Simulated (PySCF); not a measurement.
Input of a run (PBE0-D3(BJ)/def2-SVP geometry optimisation, gas phase, def2 core potentials past Kr (PySCF 2.14.0)), started from GFN2-xTB:
```
{"job": {"xc": "PBE0", "basis": "def2-SVP", "d3": "d3bj", "grid": 1, "maxiter": 40, "shake": 0.03, "kind": "geom"}, "charge": 0, "multiplicity": 1}
W      0.119250    -0.073610    -0.243120
O      0.045290    -0.013710     2.253980
H     -0.400690    -0.810130     2.583790
H     -0.330740     0.757580     2.599370
C      0.051510    -0.012570    -2.258170
O      0.044890     0.024910    -3.377230
C      2.088110    -0.005050    -0.175740
O      3.240870     0.018890    -0.147050
C     -1.943470     0.023070    -0.184190
O     -3.086360     0.002090    -0.222940
C      0.047220     1.992840    -0.181800
O      0.106510     3.142430    -0.168670
C     -0.021320    -1.964760    -0.248650
O      0.019490    -3.125810    -0.186360
```

Output (energies in Eh, forces in Eh/bohr):
```
step   0  E = -709.08685533  max force = 0.092060
step   1  E = -709.11104813  max force = 0.024602
step   2  E = -709.11440762  max force = 0.006901
step   3  E = -709.11472787  max force = 0.003355
step   4  E = -709.11491796  max force = 0.001938
step   5  E = -709.11501287  max force = 0.001940
step   6  E = -709.11504550  max force = 0.001081
step   7  E = -709.11505255  max force = 0.000486
step   8  E = -709.11505106  max force = 0.000353
optimisation converged
```

Question: Summarise the run.

Answer: The energy falls by 0.767 eV over 9 energy and gradient evaluations, the largest force component goes from 0.0921 to 3.5e-04 Eh/bohr, and the atoms move by 0.098 Å rms after alignment. The bond that changes most is W1–C13 (ends: tungsten bonded to 5 C and O; carbon bonded to O and W), which lengthens by 0.165 Å. Bonds longer at the end by more than 0.005 Å: 4 of 13; shorter: 7. Among the angles that change most is C7–W1–C13, from 96.2° to 89.6°. The energy rose by more than 1e-6 Eh at step 8. The first step brought 86 % of the lowering.

Question: What are the final bond lengths?

Answer: W1–O2 2.349 Å, W1–C5 1.976 Å, W1–C7 2.069 Å, W1–C9 2.057 Å, W1–C11 2.060 Å, W1–C13 2.061 Å, O2–H3 0.964 Å, O2–H4 0.964 Å, C5–O6 1.153 Å, C7–O8 1.144 Å, C9–O10 1.147 Å, C11–O12 1.146 Å, C13–O14 1.146 Å. Numbering counts from 1 in the input's order; the species is W(H2O)(CO)5, `[O+]#[C-]->[W](<-[OH2])(<-[C-]#[O+])(<-[C-]#[O+])(<-[C-]#[O+])<-[C-]#[O+]`.

The run used 196 basis functions and 77 SCF cycles in all. On one thread of an AMD EPYC, shared host with 64 logical CPUs at a one-minute load of 57, this took 8.5 min and 0.91 GiB of memory at its peak.

PBE0-D3(BJ)/def2-SVP frequencies: not computed here.
